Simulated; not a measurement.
The numbers below are computed, except where a source is named.
All-electron atom: Bk46+ in [Kr] 4d10 4f5.

Code: a radial shooting solver on a logarithmic mesh with Libxc functionals. Model: non-relativistic Kohn-Sham, LDA (Slater exchange, Perdew-Wang correlation), spin-unpolarised, spherical densities, point nucleus; relativity is left out, which matters for an element this heavy.

Energy parts (eV):
| part | energy |
|---|---|
| total | -755653.51 |
| kinetic | 755518.36 |
| electron-nucleus | -1684524.11 |
| Hartree | 183690.68 |
| exchange-correlation | -10338.43 |

Orbitals (lengths in bohr, moments of r in powers of bohr; <r^-3> diverges for s and p1/2; r(max) is where P^2 peaks):
orbital  occ.  eigenvalue (eV)  <r^-3>   r(max)      <r^2>
1s          2        -114069.6       -  0.01035  0.0003246
2s          2        -21644.48       -  0.05594   0.004962
2p          6        -21046.20   33190  0.04324   0.003636
3s          2        -6986.886       -   0.1502    0.02923
3p          6        -6695.280    7719   0.1405    0.02655
3d         10        -6151.575    1409   0.1092    0.01996
4s          2        -3056.454       -   0.3159     0.1170
4p          6        -2919.491    2352   0.3108     0.1150
4d         10        -2668.150   410.3   0.2947     0.1082
4f          5        -2337.218   115.0   0.2400    0.08954

The highest occupied level is 4f at -2337.2 eV. Virial ratio -V/T = 2.00018. The electron density at the nucleus is 6.587e+05 e/bohr^3. The density falls to 0.001 e/bohr^3 at r = 0.91 bohr. Summed over all electrons, <r^2> = 2.904 bohr^2, which gives a Langevin (diamagnetic) susceptibility term of -2.3 x 10^-6 cm^3/mol.

The run behind this took 0.1 s of wall time on one thread (processor not recorded).
